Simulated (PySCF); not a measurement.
Frontier orbitals and the lowest excitations

C8H9N.
Cartesian coordinates in Å at the GFN2-xTB level; atoms count from 1:
```
atom  x, y, z in Å
N1     3.0424   -0.5468   -0.6948
C2     2.1762    0.3707   -0.7322
C3     0.8743    0.4395   -0.0844
C4    -0.0202    1.3891   -0.4508
C5    -1.3927    1.4230   -0.0629
C6    -2.1645    0.3296    0.1538
C7    -1.7200   -1.0270    0.0299
C8    -0.4831   -1.4511    0.3228
C9     0.4992   -0.5448    0.9871
H10    2.7900   -1.3540   -0.1242
H11    2.4288    1.2281   -1.3531
H12    0.3035    2.1742   -1.1233
H13   -1.8754    2.3921   -0.0942
H14   -3.2286    0.4755    0.2892
H15   -2.4498   -1.7335   -0.3442
H16   -0.1764   -2.4613    0.0914
H17    1.3663   -1.0856    1.3650
H18    0.0213   -0.0113    1.8133
```

The calculation used PySCF 2.14.0, density-fitted response routines, TDDFT PBE0/def2-SVPD, vertical, gas phase, core orbitals frozen in the response.

Kohn–Sham orbitals with the atoms that hold most of them (Löwdin shares over 4%, at most four atoms; ? is withheld):

```csv
orbital,ε (eV),atoms
HOMO-3,-9.22,"C6 20%, C5 18%, N1 11%, C7 10%"
HOMO-2,-7.74,"N1 34%, C7 13%, C8 12%, C4 9%"
HOMO-1,-7.34,"N1 32%, C3 11%, C2 10%, C4 10%"
HOMO,-6.77,?
LUMO,?,?
LUMO+1,-0.33,"C8 18%, C7 15%, C5 14%, C4 12%"
LUMO+2,0.68,"C8 10%, H17 8%, H16 8%, C7 8%"
```

Question: Which atoms hold the HOMO, and with what shares?

Answer: C6 (bonded to 2 C and H) 15%; C3 (bonded to 3 C) 14%; C5 (bonded to 2 C and H) 14%; C8 (bonded to 2 C and H) 13%.

Question: Which atoms hold the LUMO, and with what shares?

Answer: C3 (bonded to 3 C) 15%; C6 (bonded to 2 C and H) 14%; N1 (bonded to C and H) 14%; C4 (bonded to 2 C and H) 12%. By element: carbon 41% or more, nitrogen 14%.

Question: What is the LUMO energy, and the HOMO–LUMO gap?

Answer: ε(LUMO) = -1.83 eV; the gap is 4.94 eV (0.1814 hartree).

Question: How does S1 compare with the orbital gap of 4.94 eV?

Answer: S1 is at 4.08 eV (f = 0.050), 0.86 eV below the gap, made of HOMO-1→LUMO (48%), HOMO→LUMO (44%). Its leading pair isn't HOMO and LUMO; the energies of that pair differ by 5.51 eV. Without the coupling terms of the response equations the lowest excitation would equal the gap.

Next come S2 at 4.36 eV (f 0.139), HOMO→LUMO (52%), HOMO-1→LUMO (30%), HOMO-2→LUMO (13%); S3 at 4.76 eV (f 0.030), HOMO-2→LUMO (64%), HOMO→LUMO+1 (21%), HOMO-1→LUMO (10%); S4 at 5.87 eV (f 0.267), HOMO→LUMO+1 (56%), HOMO-2→LUMO+1 (10%), HOMO-1→LUMO (9%); S5 at 5.95 eV (f 0.014), HOMO-1→LUMO+1 (80%), HOMO-3→LUMO (12%).

On one thread, Intel Xeon Platinum 8175M at 2.50 GHz (x86_64) (shared host), this took 87 s (with the writing of density and orbital grids) and 1.0 GiB of memory at its peak.

One conformer stands for the species.
